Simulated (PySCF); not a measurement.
Computed shifts of a molecule C4H8BN, PBE/pcSseg-1 run with PySCF, GIAO, gas phase, equivalent atoms averaged, in ppm (number of nuclei): ¹³C: 218.5 (1), 76.5 (1), 19.4 (1), 0.9 (1). ¹⁵N: 447.5 (1). ¹H: 9.88 (1), 4.35 (1), 1.63 (3), 0.75 (3). References: ¹³C against TMS (σ = 182.0 ppm); ¹¹B against BF3 (σ = 83.9 ppm); ¹⁵N against NH3 (σ = 267.0 ppm); ¹H against TMS (σ = 31.49 ppm), references at their B3LYP-D3(BJ)/def2-TZVP geometries, non-relativistic. Geometry: PBE0-D3(BJ)/def2-SVP. Other conformers were not sampled.

Q: Pick the molecule that these values belong to.
A. CCB1C=NC1
B. CB1C=N[C@H]1C
C. CB1C=CCN1
D. CB1CN=C1C

A: B, CB1C=N[C@H]1C
